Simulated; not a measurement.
Start from `[SiH3][C](=S)[GeH3]` and change one atom or group to get `C=CC([SiH3])=S`.

PBE0-D4/def2-TZVP geometries, multiplicity 1. Each molecule was computed in one conformer, which needn't be the lowest.

Scalar relativity is left out up to krypton.

```
                               property  `[SiH3][C](=S)[GeH3]`
  HOMO energy (ωB97M-V/def2-TZVPP) / eV                  -8.41
  LUMO energy (ωB97M-V/def2-TZVPP) / eV                  -0.96
     LUMO energy (PBE0/def2-TZVPP) / eV                  -3.09
      HOMO energy (PBE/def2-TZVPP) / eV                  -5.17
HOMO–LUMO gap (ωB97M-V/def2-TZVPP) / eV                   7.45
    LUMO energy (B3LYP/def2-TZVPP) / eV                  -3.25
```

Task: What does the change do to each property? (Estimate.)

Result: The calculation gave: 
```
                               property  `C=CC([SiH3])=S`  shift
  HOMO energy (ωB97M-V/def2-TZVPP) / eV             -8.61  -0.20
  LUMO energy (ωB97M-V/def2-TZVPP) / eV             -1.08  -0.12
     LUMO energy (PBE0/def2-TZVPP) / eV             -3.14  -0.05
      HOMO energy (PBE/def2-TZVPP) / eV             -5.24  -0.07
HOMO–LUMO gap (ωB97M-V/def2-TZVPP) / eV              7.53   0.08
    LUMO energy (B3LYP/def2-TZVPP) / eV             -3.29  -0.04
```

With PBE0 the HOMO falls by 0.13 eV and the LUMO falls by 0.05 eV, so the gap widens by about 0.08 eV. PBE moves the HOMO by -0.07 eV and ωB97M-V by -0.20 eV.

B3LYP here is the variant with VWN-RPA as its local correlation; programs differ in this.

Wall-clock times of runs on species here (10 to 11 atoms): PBE0-D4/def2-TZVPP single point (2 runs), 3.2 to 4 s each; wB97M-V/def2-TZVPP single point (2 runs), 12 to 15 s each; PBE0-D4/def2-TZVP relaxation (2 runs), 23 to 24 s each. They ran on 4 threads of Arm Neoverse V1. The hosts were shared, so the times are rough. The program was a development build.
